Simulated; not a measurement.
Results of a calculation; reference values are marked as such.
Species: Fm3+. Configuration: [Rn] 5f11. Code: a radial shooting solver on a logarithmic mesh with Libxc functionals. Model: scalar-relativistic Kohn-Sham, r2SCAN, spin-polarised, spherical densities, finite nucleus; open shells are filled with parallel spins first (spin-orbit coupling, left out, can overturn this in heavy ions); meta-GGA in the generalised Kohn-Sham scheme; Fermi nuclear charge, rms radius 5.89 fm (estimated from 0.836 A^(1/3) + 0.57 fm). Some entries of the table are withheld. Estimate them.

| orbital | occ. | eigenvalue (hartree) | <r> (bohr) |
|---|---|---|---|
| 1s down | 1 | -5245.660 | 0.01200 |
| 1s up | 1 | -5245.660 | 0.01200 |
| 2s up | 1 | -1016.005 | 0.05031 |
| 2s down | 1 | -1016.005 | 0.05031 |
| 2p up | 3 | -816.8024 | 0.04811 |
| 2p down | 3 | -816.8022 | 0.04811 |
| 3s up | 1 | -264.6255 | 0.1301 |
| 3s down | 1 | -264.6018 | 0.1300 |
| 3p up | 3 | -210.2171 | 0.1363 |
| 3p down | 3 | -210.1916 | 0.1363 |
| 3d up | 5 | -168.8385 | 0.1247 |
| 3d down | 5 | -168.8190 | 0.1247 |
| 4s up | 1 | -71.70403 | 0.2792 |
| 4s down | 1 | -71.69344 | 0.2793 |
| 4p up | 3 | -53.94491 | 0.3043 |
| 4p down | 3 | -53.93879 | 0.3043 |
| 4d up | 5 | -38.09897 | 0.3147 |
| 4d down | 5 | -38.09081 | 0.3147 |
| 4f up | 7 | -22.10399 | 0.3047 |
| 4f down | 7 | -22.08493 | 0.3047 |
| 5s up | 1 | -17.38145 | 0.5691 |
| 5s down | 1 | -17.31913 | 0.5681 |
| 5p up | 3 | -11.73117 | 0.6445 |
| 5p down | 3 | -11.64544 | 0.6434 |
| 5d up | 5 | (1) | 0.7428 |
| 5d down | 5 | (2) | 0.7421 |
| 6s up | 1 | -3.36203 | 1.240 |
| 6s down | 1 | -3.29004 | 1.249 |
| 6p up | 3 | -2.00067 | 1.538 |
| 6p down | 3 | -1.95611 | 1.553 |
| 5f up | 7 | -1.32279 | 1.051 |
| 5f down | 4 | -1.23118 | 1.067 |

Answer. 
(1) 5d up eigenvalue (hartree): -6.29651
(2) 5d down eigenvalue (hartree): -6.19643

The calculation behind this took 0.34 s of wall time on one thread (processor not recorded).
